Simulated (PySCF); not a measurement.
## Two-dimensional NMR puzzle

Compound of formula C₇H₈P₂. Correlations simulated from computed shifts and the bond graph:

HSQC (one-bond C–H):
```csv
δH,δC
7.84,134.3
7.59,135.0
7.45,132.0
4.66,52.4
```

COSY cross peaks (H two or three bonds apart, from the bond graph; peaks can be absent where the dihedral angle is near 90°):
```csv
δH,δH
7.84,7.59
7.59,7.45
```

HMBC (two and three bonds, from the bond graph):
```csv
δH,δC
9.75,52.4
7.84,"143.9, 135.0, 134.3, 132.0, 52.4"
7.59,"143.9, 135.0, 134.3, 132.0"
7.45,"135.0, 134.3"
4.66,"143.9, 134.3"
```

Carbons without hydrogens: δ 143.9.

[PySCF: shielding tensors at PBE0/pcSseg-1 (GIAO); structure optimised with GFN2-xTB; equivalent nuclei averaged; single conformer; no solvent; relativity neglected]

δ = σ(ref) − σ, references computed at the same level: 1H (σ = 31.72 ppm), 13C (σ = 186.93 ppm) against TMS.

Exchangeable hydrogens are left out of these lists.

Assemble the structure.

Answers

SMILES [H]/P=P/Cc1ccccc1.

Numbering as in the mapped SMILES `[H]/[P:1]=[P:2]/[CH2:3][c:4]1[cH:5][cH:6][cH:7][cH:8][cH:9]1`; H(Xn) means a hydrogen on atom n.

- δC 143.9 is C4, a substituted aromatic carbon.
- δC 135.0 is C6/C8, an aromatic CH (δH 7.59).
- δC 134.3 is C5/C9, an aromatic CH (δH 7.84).
- δC 132.0 is C7, an aromatic CH (δH 7.45).
- δC 52.4 is C3, an sp3 CH2 bonded to P, on an aromatic ring (δH 4.66).
- HMBC from δH 7.84 reaches the proton-free carbon C4.
- HMBC from δH 7.59 reaches the proton-free carbon C4.
- HMBC from δH 4.66 reaches the proton-free carbon C4.
- COSY links 7.84–7.59, 7.59–7.45.

This is the structure that produced the data.

Shifts are as computed. Against solution values, carbons near 30 ppm lie about +3 ppm off and those near 130 ppm about +5 ppm. Of 1211 compounds with measured shifts, 218 miss one by over three times the rms of a fit or turn the order of signals round; such compounds aren't used in these exercises.

Run time: the PBE0/pcSseg-1 NMR shielding run behind this (17 atoms in its input) took 46 s of wall time on one thread (processor not recorded).
